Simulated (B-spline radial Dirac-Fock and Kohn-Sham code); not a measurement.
# X-ray form factors of neptunium in several charge states

Level of theory: Dirac-Fock densities; a radial atomic solver.

Configurations: Np³⁸⁺ [Kr] 4d10 4f9; Np⁴¹⁺ [Kr] 4d10 4f6; Np⁴⁴⁺ [Kr] 4d10 4f3; Np⁴⁵⁺ [Kr] 4d10 4f2; Np⁴⁶⁺ [Kr] 4d10 4f1; Np⁴⁷⁺ [Kr] 4d10. The first column is f₀ of Np³⁸⁺, the others are differences from it.

```
s (Å⁻¹)   Np³⁸⁺  Δ Np⁴¹⁺  Δ Np⁴⁴⁺  Δ Np⁴⁵⁺  Δ Np⁴⁶⁺  Δ Np⁴⁷⁺
      0  55.000   -3.000   -6.000   -7.000   -8.000   -9.000
   0.05  54.933   -2.992   -5.984   -6.982   -7.979   -8.977
    0.1  54.731   -2.967   -5.937   -6.927   -7.918   -8.909
   0.15  54.398   -2.925   -5.858   -6.837   -7.817   -8.797
    0.2  53.936   -2.869   -5.750   -6.713   -7.677   -8.642
   0.25  53.352   -2.797   -5.613   -6.556   -7.501   -8.447
    0.3  52.649   -2.712   -5.451   -6.369   -7.290   -8.214
   0.35  51.837   -2.614   -5.264   -6.155   -7.049   -7.946
    0.4  50.923   -2.505   -5.056   -5.916   -6.779   -7.647
   0.45  49.917   -2.387   -4.830   -5.655   -6.485   -7.320
    0.5  48.828   -2.261   -4.587   -5.376   -6.170   -6.971
    0.6  46.442   -1.992   -4.068   -4.778   -5.495   -6.219
    0.7  43.852   -1.711   -3.524   -4.148   -4.783   -5.427
    0.8  41.143   -1.431   -2.977   -3.515   -4.065   -4.626
    0.9  38.397   -1.163   -2.448   -2.902   -3.368   -3.846
      1  35.686   -0.914   -1.954   -2.327   -2.713   -3.112
    1.1  33.071   -0.692   -1.507   -1.806   -2.117   -2.442
    1.2  30.602   -0.499   -1.115   -1.347   -1.591   -1.847
    1.4  26.225   -0.206   -0.507   -0.629   -0.762   -0.906
    1.6  22.688   -0.025   -0.116   -0.162   -0.216   -0.279
```

Values without a named source are computed, but for edge energies of neutral atoms, which are taken from tables.
